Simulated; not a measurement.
All-electron atom: Sg- in [Rn] 5f14 6d5 7s2.

Calculated with a radial shooting solver on a logarithmic mesh with Libxc functionals: scalar-relativistic Kohn-Sham, PBEsol, spin-unpolarised, spherical densities, finite nucleus; Fermi nuclear charge, rms radius 5.97 fm (estimated from 0.836 A^(1/3) + 0.57 fm); hard spherical wall at 12 bohr.

Energy parts (eV):
part                       energy
total                 -1100573.04
kinetic                1394038.32
electron-nucleus      -2878152.72
Hartree                 400014.36
exchange-correlation    -16473.00

Orbitals (lengths in bohr, moments of r in powers of bohr; <r^-3> diverges for s and p1/2; r(90%) holds 90 % of the orbital's charge):
orbital  occ.  eigenvalue (eV)    <r^-3>   <1/r>  r(90%)       <r^4>
1s          2        -165642.6         -   163.1  0.0205   8.806e-08
2s          2        -32827.99         -   38.55  0.0719  0.00001113
2p          6        -25592.37     89180   29.09  0.0734  0.00001217
3s          2        -8648.684         -   13.93   0.174   0.0003930
3p          6        -6700.317     22910   11.35   0.189   0.0005382
3d         10        -5372.787      2178   10.31   0.179   0.0004272
4s          2        -2380.357         -   6.107   0.362    0.007448
4p          6        -1748.115      6479   5.114   0.403     0.01139
4d         10        -1242.342     576.1   4.596   0.425     0.01388
4f         14        -751.1215     134.5   4.250   0.421     0.01323
5s          2        -571.9961         -   2.866   0.712      0.1137
5p          6        -365.1049      1765   2.390   0.821      0.2006
5d         10        -186.3745     134.8   2.023   0.957      0.3660
6s          2         -83.8338         -   1.244    1.53       2.424
6p          6         -33.6352     292.3  0.9481    1.98       6.778
5f         14         -22.9211     19.75   1.521    1.34       1.473
7s          2          -1.0637         -  0.3937    4.90       252.6
6d          5           2.4666     7.451  0.5057    4.70       250.0
7p          0           3.2006     6.758  0.1993    8.84        2297
7d          0           5.2945     1.152  0.1752    9.98        4728
6f          0           6.4828  0.004646  0.1293    10.1        5318

The highest occupied level is 6d at 2.467 eV. The density falls to 0.001 e/bohr^3 at r = 5.28 bohr. The electron density at the nucleus is 2.338e+07 e/bohr^3 (large components only).

Run time: the calculation behind this needed 0.2 s of wall time on one thread (processor not recorded).
